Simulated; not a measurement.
Isoelectronic series with 87 electrons, each ion in its NIST ground configuration. Calculated with a radial shooting solver on a logarithmic mesh with Libxc functionals: scalar-relativistic Kohn-Sham, r2SCAN, spin-polarised, spherical densities, finite nucleus; open shells are filled with parallel spins first (spin-orbit coupling, left out, can overturn this in heavy ions); meta-GGA in the generalised Kohn-Sham scheme; Fermi nuclear charge, rms radius of each element as measured or else 0.836 A^(1/3) + 0.57 fm. Total energies (hartree) and orbital eigenvalues (hartree) (* marks an orbital that is empty in some or all of the ions):

ion    configuration  E (hartree)    7s up*   6p down*
Fr          [Rn] 7s1  -24251.3150  -0.08946   -0.46427
Ra+         [Rn] 7s1  -24965.7510  -0.29623   -0.83331
Ac2+        [Rn] 7s1  -25693.9365  -0.55296   -1.26163
Th3+        [Rn] 5f1  -26435.3248  -0.73044   -1.58332
Pa4+        [Rn] 5f1  -27191.3823  -1.04324   -2.09192
U5+         [Rn] 5f1  -27960.4610  -1.39347   -2.64558
Np6+        [Rn] 5f1  -28744.9077  -1.77854   -3.24058
Pu7+    [Hg] 5f3 6p4  -29541.6971  -2.19315   -3.66722
Am8+    [Hg] 5f3 6p4  -30354.7523  -2.63765   -4.32321
Cm9+    [Hg] 5f5 6p2  -31182.8927  -3.08969   -4.80452
Bk10+   [Hg] 5f5 6p2  -32026.2349  -3.59110   -5.52161
Cf11+   [Hg] 5f5 6p2  -32884.6754  -4.12267   -6.27555
Es12+   [Hg] 5f5 6p2  -33758.8127  -4.68407   -7.06560
Fm13+   [Hg] 5f5 6p2  -34648.4968  -5.27500   -7.89122
Md14+   [Hg] 5f6 6p1  -35554.9890  -5.87278   -8.67499
No15+       [Hg] 5f7  -36478.2138  -6.48004   -9.48419
Lr16+       [Hg] 5f7  -37417.1469  -7.15415  -10.40608

Time and hardware: 17 timed runs behind this took 0.28 to 0.33 s of wall time each (median 0.3 s), on one thread (processor not recorded).
